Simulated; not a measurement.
Values are calculated unless marked as measured or tabulated.
Ra86+, 2 electrons, occupied as [He]. Level of theory: non-relativistic Kohn-Sham, exchange-only B88, spin-polarised, spherical densities, point nucleus; relativity is left out, which matters for an element this heavy (a radial shooting solver on a logarithmic mesh with Libxc functionals).

Normalised radial functions P(r) = r R(r), r in bohr:

```
   r/bohr * 1s (the largest magnitude, 6.88, reaches the edge; | marks zero)
0.0005693 |      *
0.0006627 |       *
0.0007715 |        *
0.0008982 |          *
 0.001046 |            *
 0.001217 |             *
 0.001417 |               *
 0.001637 |                  *
 0.001905 |                    *
 0.002218 |                       *
 0.002582 |                          *
 0.003006 |                             *
   0.0035 |                                 *
 0.004074 |                                    *
 0.004743 |                                        *
 0.005521 |                                            *
 0.006428 |                                               *
 0.007483 |                                                  *
 0.008711 |                                                    *
  0.01006 |                                                      *
  0.01171 |                                                      *
  0.01363 |                                                     *
  0.01587 |                                                   *
  0.01848 |                                               *
  0.02151 |                                          *
  0.02504 |                                    *
  0.02916 |                             *
  0.03394 |                      *
  0.03951 |               *
    0.046 |          *
  0.05355 |     *
  0.06234 |  *
```

1s: eigenvalue -103317 eV, 0 radial nodes, <r> = 0.0171 bohr, 90 % of the charge inside 0.0304 bohr.

The run behind this took 0.05 s on one thread (processor not recorded).
